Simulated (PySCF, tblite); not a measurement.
Isomers of C4H13FSSi2, one GFN2-xTB conformer each. Single-point energies are computed at PBE0/pcSseg-1 (PySCF, gas phase, no added dispersion term), electronic only.

```json
{"SMILES": "C[C@@H](CS)[Si@H](F)C[SiH3]", "GFN2-xTB relative energy (kJ/mol)": "68.9"}
{"SMILES": "CS[Si@@H](F)C[C@H](C)[SiH3]", "GFN2-xTB relative energy (kJ/mol)": "1.5"}
{"SMILES": "CS[Si@@H](F)C[C@@H](C)[SiH3]", "GFN2-xTB relative energy (kJ/mol)": "0.0"}
{"SMILES": "C[C@@H](CS)[Si@@H](F)C[SiH3]", "GFN2-xTB relative energy (kJ/mol)": "68.7"}
```

Conformers: `[CH3:1][C@@H:2]([CH2:3][SH:4])[Si@H:5]([F:6])[CH2:7][SiH3:8]` with C1–C2–C3–S4 67°, C2–C3–S4–H 83°, C1–C2–Si5–F6 -167°, C2–Si5–C7–Si8 167°; `[CH3:1][S:2][Si@@H:3]([F:4])[CH2:5][C@H:6]([CH3:7])[SiH3:8]` with C1–S2–Si3–F4 46°, S2–Si3–C5–C6 -168°, Si3–C5–C6–C7 -67°; `[CH3:1][S:2][Si@@H:3]([F:4])[CH2:5][C@@H:6]([CH3:7])[SiH3:8]` with C1–S2–Si3–F4 42°, S2–Si3–C5–C6 46°, Si3–C5–C6–C7 64°; `[CH3:1][C@@H:2]([CH2:3][SH:4])[Si@@H:5]([F:6])[CH2:7][SiH3:8]` with C1–C2–C3–S4 -63°, C2–C3–S4–H -61°, C1–C2–Si5–F6 180°, C2–Si5–C7–Si8 179°.

Task: What does PBE0/pcSseg-1 give for the same structures?

Result: 
| SMILES | PBE0/pcSseg-1 E (Eh) | PBE0/pcSseg-1 (kJ/mol) | GFN2-xTB (kJ/mol) | point group |
| --- | --- | --- | --- | --- |
| CS[Si@@H](F)C[C@H](C)[SiH3] | -1236.61251 | 0.0 | 1.5 | C1 |
| CS[Si@@H](F)C[C@@H](C)[SiH3] | -1236.61247 | 0.1 | 0.0 | C1 |
| C[C@@H](CS)[Si@@H](F)C[SiH3] | -1236.59763 | 39.1 | 68.7 | C1 |
| C[C@@H](CS)[Si@H](F)C[SiH3] | -1236.59694 | 40.9 | 68.9 | C1 |

GFN2-xTB puts CS[Si@@H](F)C[C@@H](C)[SiH3] lowest instead; measured from each level's own lowest isomer, the values differ by up to 29.6 kJ/mol (C[C@@H](CS)[Si@@H](F)C[SiH3]: 68.7 against 39.1). As drawn, the highest has an S–H bond, which the lowest lacks. Neighbours about 10 kJ/mol apart or less (CS[Si@@H](F)C[C@H](C)[SiH3] and CS[Si@@H](F)C[C@@H](C)[SiH3]; C[C@@H](CS)[Si@@H](F)C[SiH3] and C[C@@H](CS)[Si@H](F)C[SiH3]) can change places with a better method, another conformer or zero-point energy. CS[Si@@H](F)C[C@H](C)[SiH3] and CS[Si@@H](F)C[C@@H](C)[SiH3] are stereoisomers, 0.1 kJ/mol apart in the conformers taken. C[C@@H](CS)[Si@@H](F)C[SiH3] and C[C@@H](CS)[Si@H](F)C[SiH3] are stereoisomers, 1.8 kJ/mol apart in the conformers taken.

Task: Which frontier levels, dipoles and rotational constants go with these structures?

Result: 
| SMILES | HOMO (eV, PBE0/pcSseg-1) | LUMO (eV) | dipole (D) | A, B, C (MHz) |
| --- | --- | --- | --- | --- |
| CS[Si@@H](F)C[C@H](C)[SiH3] | -7.02 | 0.17 | 1.09 | 2652, 475.5, 447.4 |
| CS[Si@@H](F)C[C@@H](C)[SiH3] | -7.06 | -0.07 | 0.97 | 2079, 545.6, 499.1 |
| C[C@@H](CS)[Si@@H](F)C[SiH3] | -6.86 | 0.30 | 1.60 | 2337, 465.6, 449.5 |
| C[C@@H](CS)[Si@H](F)C[SiH3] | -6.88 | 0.36 | 2.40 | 2297, 545.3, 486.6 |

Task: What happens when harmonic zero-point energies from GFN2-xTB frequencies are added?

Result: 
| SMILES | ZPE (kJ/mol) | electronic (kJ/mol) | with ZPE (kJ/mol) |
| --- | --- | --- | --- |
| CS[Si@@H](F)C[C@H](C)[SiH3] | 411.5 | 0.0 | 0.0 |
| CS[Si@@H](F)C[C@@H](C)[SiH3] | 411.5 | 0.1 | 0.1 |
| C[C@@H](CS)[Si@@H](F)C[SiH3] | 403.1 | 39.1 | 30.7 |
| C[C@@H](CS)[Si@H](F)C[SiH3] | 403.8 | 40.9 | 33.2 |

The zero-point energies span 8.4 kJ/mol. The order is unchanged.

Wall-clock times with 21 atoms in the input: PBE0/pcSseg-1 NMR shielding in PySCF (4 runs), 2 to 2.5 min each. They ran on one thread of Intel Xeon at 2.5 GHz. The times give a sense of scale. The hosts were shared with other jobs.
